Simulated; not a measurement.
Species: Md11+. Configuration: [Rn] 5f4. Calculated with a radial shooting solver on a logarithmic mesh with Libxc functionals: Dirac Kohn-Sham, relativistic LDA (MacDonald-Vosko exchange, VWN5 correlation), spin-unpolarised, spherical densities, finite nucleus; open shells fill j = l - 1/2 first; Fermi nuclear charge, rms radius 5.89 fm (estimated from 0.836 A^(1/3) + 0.57 fm).

X-ray form factor f0, the Fourier transform of the density (f0(0) = 90):

sin(theta)/lambda (1/angstrom)  f0 (electrons)
0.05                                    89.469
0.1                                     87.926
0.15                                    85.508
0.2                                     82.415
0.25                                    78.879
0.3                                     75.124
0.4                                     67.679
0.5                                     61.023
0.6                                     55.394
0.8                                     46.569
1                                       39.817
1.25                                    33.298
1.5                                     28.222
2                                       20.720

Run time: the calculation behind this took 0.16 s of wall time on one thread (processor not recorded).
